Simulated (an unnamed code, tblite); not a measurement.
Spin states of Ge₂C₂⁺ (the lowest doublet isomer of a short search), each relaxed with r2SCAN-D4/def2-SVP in the unnamed code. Electronic energies in the gas phase.

The xTB rows come from tblite. LC-ωPBE has ω = 0.4 bohr⁻¹. B3LYP takes the VWN-RPA correlation. Correlated methods freeze 20 core orbitals; core or outer-core shells of Ge are correlated, in sets that lack core-valence functions. The rows differ in basis, and correlated rows in double-zeta sets carry the largest basis error. HOMO above LUMO, or a gap near zero within one spin, warns that the state may not be the lowest or that an electron is smeared out. The structure comes from a short search, and lower isomers may exist.

Doublet geometry (D∞h within 0.1 Å):

```xyz
4

Ge   -2.453   -0.108    0.549
Ge    2.454    0.098   -0.549
C     0.614    0.030   -0.139
C    -0.615   -0.020    0.139
```

Quartet geometry (D∞h within 0.1 Å):

```xyz
4

Ge    2.090   -1.039   -0.805
Ge   -2.068    1.026    0.793
C    -0.551    0.274    0.213
C     0.530   -0.261   -0.201
```

⟨S²⟩: doublet 0.76 at PBE0-D4/def2-TZVP (pure 0.75), quartet 3.78 at PBE0-D4/def2-TZVP (pure 3.75).

Run but left out: HF/STO-3G, MP2/def2-SVP, MP2/def2-TZVP (doublet: ⟨S²⟩ 0.97 to 1.14, where a pure state has 0.75); HF/def2-SVP, HF/def2-TZVP (quartet: ⟨S²⟩ 4.09 to 4.11, where a pure state has 3.75).

Only these spin states were relaxed.

```tsv
level	quartet − doublet (kJ/mol)	lowest of these	remarks
GFN1-xTB	206.4	doublet	–
GFN2-xTB	244.4	doublet	–
PBE-D4/def2-TZVP	218.3	doublet	gap within one spin near zero (doublet)
BLYP-D4/def2-TZVP	236.3	doublet	gap within one spin near zero (doublet)
r2SCAN-D4/def2-TZVP	218.5	doublet	–
B3LYP-D4/def2-TZVP	262.1	doublet	–
PBE0-D4/def2-TZVP	240.3	doublet	–
LC-ωPBE/def2-TZVP	240.1	doublet	–
ωB97M-V/def2-TZVP	275.4	doublet	–
B2PLYP/def2-TZVP	261.9	doublet	–
RPA@PBE/def2-TZVP	238.3	doublet	–
CCSD/def2-SVP	230.4	doublet	spin-contaminated (⟨S²⟩ 0.97) (doublet), spin-contaminated (⟨S²⟩ 4.09) (quartet)
CCSD(T)/def2-SVP	231.6	doublet	spin-contaminated (⟨S²⟩ 0.97) (doublet), spin-contaminated (⟨S²⟩ 4.09) (quartet)
```

Change of the quartet − doublet gap on mixing in exact exchange, in kJ/mol: PBE to PBE0 (25 % exact exchange) 22.0; BLYP to B3LYP (20 % exact exchange) 25.7.

The xTB methods have no spin-polarisation term.

Timing (inputs of 4 atoms), wall time on Arm Neoverse V1: BLYP-D4/def2-TZVP single point in the unnamed code (2 runs), 2.9 to 11 s each on 4 threads; CCSD(T)/def2-SVP single point in the unnamed code (2 runs), 14 to 21 s each on 4 threads; r2SCAN-D4/def2-TZVP single point in the unnamed code (2 runs), 16 to 23 s each on 4 threads; PBE0-D4/def2-TZVP single point in the unnamed code (2 runs), 4.3 to 59 s each on 4 threads; r2SCAN-D4/def2-SVP relaxation in the unnamed code (2 runs), 40 s to 1.7 min each on 4 threads. The hosts were shared, so the times are rough. The unnamed code was a development build.
